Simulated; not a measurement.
Program: an electronic-structure code.

input.yaml

```yaml
crystal:
  periodic: [false, false, false]
  atoms:
    - { symbol: C, position_ang: [-0.939801, 1.413704, 0.941424] }
    - { symbol: C, position_ang: [-0.691392, -0.092004, 0.920285] }
    - { symbol: Cd, position_ang: [0.597075, -0.790368, -0.603845] }
    - { symbol: "N", position_ang: [1.876823, -1.308118, -2.069816] }
    - { symbol: H, position_ang: [-1.403751, 1.773239, 0.008963] }
    - { symbol: H, position_ang: [-1.615441, 1.70484, 1.765469] }
    - { symbol: H, position_ang: [-0.009028, 1.987843, 1.075108] }
    - { symbol: H, position_ang: [-1.642577, -0.640388, 0.815735] }
    - { symbol: H, position_ang: [-0.26126, -0.425496, 1.879904] }
    - { symbol: H, position_ang: [2.627841, -1.944915, -1.810703] }
    - { symbol: H, position_ang: [1.46149, -1.678315, -2.922524] }
basis:
  gaussian: { orbitals: def2-SVP }
hamiltonian:
  xc: pbe0
neb:
  order_check: false
  images: 0
  f_tol: 0.05
  max_iterations: 8
  final_atoms:
    - { symbol: C, position_ang: [-0.92761067, 1.40397661, 0.90866607] }
    - { symbol: C, position_ang: [-0.69421902, -0.10348361, 0.9492109] }
    - { symbol: Cd, position_ang: [0.56566818, -0.86575377, -0.56785616] }
    - { symbol: "N", position_ang: [1.72919375, -1.72947963, -1.96672775] }
    - { symbol: H, position_ang: [-1.40121035, 1.72736178, -0.03225365] }
    - { symbol: H, position_ang: [-1.5879299, 1.73835578, 1.72860039] }
    - { symbol: H, position_ang: [0.01093409, 1.97341033, 1.00385362] }
    - { symbol: H, position_ang: [-1.65240041, -0.64590644, 0.88236776] }
    - { symbol: H, position_ang: [-0.25242928, -0.40000216, 1.9156347] }
    - { symbol: H, position_ang: [1.4802721, -1.54064845, -2.93598753] }
    - { symbol: H, position_ang: [2.7297105, -1.55780843, -1.88550836] }
  initial_path:
    images:
      - { positions_ang: [[-0.939801, 1.413704, 0.941424], [-0.691392, -0.092004, 0.920285], [0.597075, -0.790368, -0.603845], [1.876823, -1.308118, -2.069816], [-1.403751, 1.773239, 0.008963], [-1.615441, 1.70484, 1.765469], [-0.009028, 1.987843, 1.075108], [-1.642577, -0.640388, 0.815735], [-0.26126, -0.425496, 1.879904], [2.627841, -1.944915, -1.810703], [1.46149, -1.678315, -2.922524]] }
      - { positions_ang: [[-0.9350778, 1.39660748, 0.91755814], [-0.71094145, -0.11259405, 0.89632831], [0.41929056, -0.73183687, -0.78369609], [1.85616553, -1.42414031, -1.92899081], [-1.50465047, 1.74138541, 0.0626995], [-1.48280623, 1.70631852, 1.79874298], [-0.00282899, 1.94735105, 0.91777901], [-1.66088602, -0.64166356, 0.90246418], [-0.17816655, -0.43473252, 1.78647722], [2.35648569, -1.99123001, -2.06500304], [1.84339474, -1.45544314, -2.50435939]] }
      - { positions_ang: [[-0.9303546, 1.37951096, 0.89369227], [-0.73049089, -0.1331841, 0.87237162], [0.24150612, -0.67330574, -0.96354717], [1.83550807, -1.54016263, -1.78816562], [-1.60554995, 1.70953182, 0.116436], [-1.35017146, 1.70779705, 1.83201695], [0.00337002, 1.9068591, 0.76045001], [-1.67919505, -0.64293913, 0.98919336], [-0.0950731, -0.44396904, 1.69305044], [2.08513038, -2.03754501, -2.31930308], [2.22529947, -1.23257129, -2.08619478]] }
      - { positions_ang: [[-0.92563141, 1.36241444, 0.86982641], [-0.75004034, -0.15377415, 0.84841492], [0.06372167, -0.6147746, -1.14339826], [1.8148506, -1.65618494, -1.64734043], [-1.70644942, 1.67767823, 0.1701725], [-1.21753669, 1.70927557, 1.86529093], [0.00956902, 1.86636716, 0.60312102], [-1.69750407, -0.64421469, 1.07592253], [-0.01197965, -0.45320556, 1.59962367], [1.81377507, -2.08386002, -2.57360312], [2.60720421, -1.00969943, -1.66803018]] }
      - { positions_ang: [[-0.92629116, 1.3762685, 0.88277296], [-0.73143323, -0.13701063, 0.88201358], [0.23103718, -0.69843433, -0.95155089], [1.78629832, -1.68061651, -1.75380287], [-1.60470306, 1.69423942, 0.10269712], [-1.34100109, 1.71896898, 1.81972741], [0.01002404, 1.90204822, 0.73669855], [-1.68246952, -0.64477861, 1.01140428], [-0.09212952, -0.4354711, 1.70496068], [1.70260742, -1.9027895, -2.69439792], [2.64803964, -1.19240243, -1.7405229]] }
      - { positions_ang: [[-0.92695091, 1.39012255, 0.89571952], [-0.71282613, -0.12024712, 0.91561224], [0.39835268, -0.78209405, -0.75970352], [1.75774603, -1.70504807, -1.86026531], [-1.5029567, 1.7108006, 0.03522174], [-1.4644655, 1.72866238, 1.7741639], [0.01047907, 1.93772928, 0.87027609], [-1.66743496, -0.64534253, 0.94688602], [-0.1722794, -0.41773663, 1.81029769], [1.59143976, -1.72171898, -2.81519273], [2.68887507, -1.37510543, -1.81301563]] }
      - { positions_ang: [[-0.92761067, 1.40397661, 0.90866607], [-0.69421902, -0.10348361, 0.9492109], [0.56566818, -0.86575377, -0.56785616], [1.72919375, -1.72947963, -1.96672775], [-1.40121035, 1.72736178, -0.03225365], [-1.5879299, 1.73835578, 1.72860039], [0.01093409, 1.97341033, 1.00385362], [-1.65240041, -0.64590644, 0.88236776], [-0.25242928, -0.40000216, 1.9156347], [1.4802721, -1.54064845, -2.93598753], [2.7297105, -1.55780843, -1.88550836]] }
```

Command:

```bash
$ dft run input.yaml --threads 2 --pin off --max-ram 3072MiB --backend cpu --events-out ev --progress --plain --runs-dir out
```

Task: What does the program answer?

Result: The program refused the input.

```
Error: 2 input errors — fix all and re-run
  1. invalid value for `neb.images`: must be ≥ 1; got 0
  2. invalid value for `neb.initial_path`: its number of entries is 7 where neb.images is 0 — a listed band holds both endpoints and every movable image in path order, neb.images + 2 = 2 entries, and is never re-spaced: set neb.images to 5, or list 2 entries
```

Cost: the PBE0/def2-SVP path search behind this (11 atoms in its input) lasted 0.03 s of wall time on 2 threads of Arm Neoverse V1. The host was shared, and the program was a development build.
